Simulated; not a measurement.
One group Y is varied and pulled off as a radical: Y-Ge(OH)3. All species are isolated molecules in the gas phase. Each species was relaxed from one start; no search for lower structures was made at this level. Strings in code marks are SMILES.

Method: B3LYP-D3(BJ)/def2-TZVP // B3LYP-D3(BJ)/def2-SVP. B3LYP has the VWN-RPA correlation part, as in Gaussian.

| species | LUMO (eV) | HOMO (eV) |
|---|---|---|
| group removed as a radical | – | – |
| Y = methyl | -0.19 | -8.25 |
| Y = isopropyl (`C[CH](C)[Ge]([OH])([OH])[OH]`) | -0.19 | -7.76 |
| Y = n-butyl (`CCC[CH2][Ge]([OH])([OH])[OH]`) | -0.15 | -7.93 |
| Y = tert-butyl (`C[C](C)(C)[Ge]([OH])([OH])[OH]`) | -0.22 | -7.58 |
| Y = vinyl | -0.98 | -8.05 |
| Y = allyl | -0.43 | -7.08 |
| Y = trifluoromethyl (`F[C](F)(F)[Ge]([OH])([OH])[OH]`) | -0.75 | -8.83 |
| Y = 2,2,2-trifluoroethyl (`[OH][Ge]([OH])([OH])[CH2]C(F)(F)F`) | -0.38 | -8.78 |
